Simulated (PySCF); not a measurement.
All values below come from TPSSh-D3(BJ)/def2-TZVP // TPSS-D3(BJ)/def2-SVP (PySCF). Isolated molecules, 0 K electronic values unless said otherwise. One relaxed conformer stands for a flexible species; it need not be the lowest. 

Reference species: [Cu(H2O)(F)] (neutral, multiplicity 1).

```yaml
HOMO: -5.67 eV
coordination_number: 2
HOMO–LUMO gap: 4.00 eV
```

Changed species: [Cu(CNH)(OH)] (L = CNH, X = OH; the reference has L = H2O, X = F).

### Question
What does the change do to the HOMO, coordination number and HOMO–LUMO gap?

### Answer
the HOMO hardly moves; the coordination number stays essentially unchanged; the HOMO–LUMO gap falls by 0.05 eV, to 3.95 eV.
